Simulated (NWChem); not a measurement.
```
                    SMILES         formula  geometry optimised at
-  -----------------------  --------------  ---------------------
A                        B             BH3    PBE-D3(BJ)/def2-SVP
B  [S]=[W]([F])(=[O])[CH3]         CH3FOSW          PBE0/def2-SVP
C          C(=C/[SiH3])/Cl        C2H5ClSi          PBE0/def2-SVP
D                   [SiH]S  SiH2S, singlet    PBE-D3(BJ)/def2-SVP
```

Rank by dipole moment, lowest first, as NWChem gives it at TPSSh/def2-SVP; def2 core potentials past Kr.

A (0.00 D), D (0.76 D), C (1.36 D), B (2.74 D)
